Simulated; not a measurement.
Reactions of CH4BrFSi (`C[SiH](F)Br`).

Isolated molecules relaxed with PBE0-D4/def2-TZVP; ΔE leaves out vibrations. CCSD(T)/CBS adds triple-zeta CCSD(T) − MP2 to the extrapolated MP2 energy (def2 sets, frozen cores). This one scheme is used for every species. Elements past krypton have def2 core potentials. For Br, Mo outer-core shells are correlated without core-valence functions, which leaves a few kJ/mol of doubt a bond. Scalar relativity is left out up to krypton. One conformer a species, not always the lowest. Close contacts that the SMILES don't draw, and that count in the energies: Br···B 2.66 Å in `B[SiH](F)Br`.

Problem. Order these by ΔE at CCSD(T)/CBS, lowest first. (Estimate.)
A. `C[SiH](F)Br` + `CCCCC(C)CC` → `CC[SiH](F)Br` + `CCCC(C)CC`
B. `C[SiH](F)Br` + `[O]=[Mo]([F])([F])=[S]` → `F[SiH](F)Br` + `[CH3][Mo](=[O])([F])=[S]`
C. `C[SiH](F)Br` + CH₃OH → `C[SiH](F)CO` + HBr
D. `C[SiH](F)Br` + `BC(C)C` → `B[SiH](F)Br` + `CC(C)C`
E. `C[SiH](F)Br` + `N[SiH2]O[SiH](N)F` → `N[SiH2][SiH](F)Br` + `CO[SiH](N)F`

Solution. B (-8.0 kcal/mol), A (+2.4 kcal/mol), D (+16.2 kcal/mol), C (+28.4 kcal/mol), E (+60.0 kcal/mol).

Largest T1 diagnostic: 0.025, for `[CH3][Mo](=[O])([F])=[S]`, so its coupled-cluster energy is less sure.

Wall-clock times of runs on species here: PBE0-D4/def2-TZVP vibrational analysis (10 runs), 3.5 s to 5.3 min each. They ran on 2 to 4 threads of various AMD EPYC, Arm Neoverse and Intel Xeon processors (where recorded). Some shared hosts; development build.
